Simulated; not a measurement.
Values are calculated unless marked as measured or tabulated.
He II, configuration 2p1 (not the ground configuration).

Code: a radial shooting solver on a logarithmic mesh with Libxc functionals. Model: scalar-relativistic Kohn-Sham, PBE, spin-polarised, spherical densities, point nucleus; open shells are filled with parallel spins first.

Energy parts (hartree):
| part | energy |
|---|---|
| total | -0.50199 |
| kinetic | 0.49670 |
| electron-nucleus | -0.99657 |
| Hartree | 0.18157 |
| exchange-correlation | -0.18368 |

Orbitals (lengths in bohr, moments of r in powers of bohr; r(max) is where P^2 peaks; r(90%) holds 90 % of the orbital's charge):
orbital,occ.,eigenvalue (hartree),r(90%),<r>,<r^4>,r(max)
1s up,0,-1.76932,1.39,0.7821,1.656,0.5270
2p up,1,-0.37319,4.00,2.503,107.3,2.002

The highest occupied level is 2p up at -10.155 eV. The configuration is held as typed, so some empty levels lie below it. The density falls to 0.001 e/bohr^3 at r = 3.60 bohr. Spin moment in Bohr magnetons: 1.

Time and hardware: the calculation behind this took 0.04 s of wall time on one thread (processor not recorded).
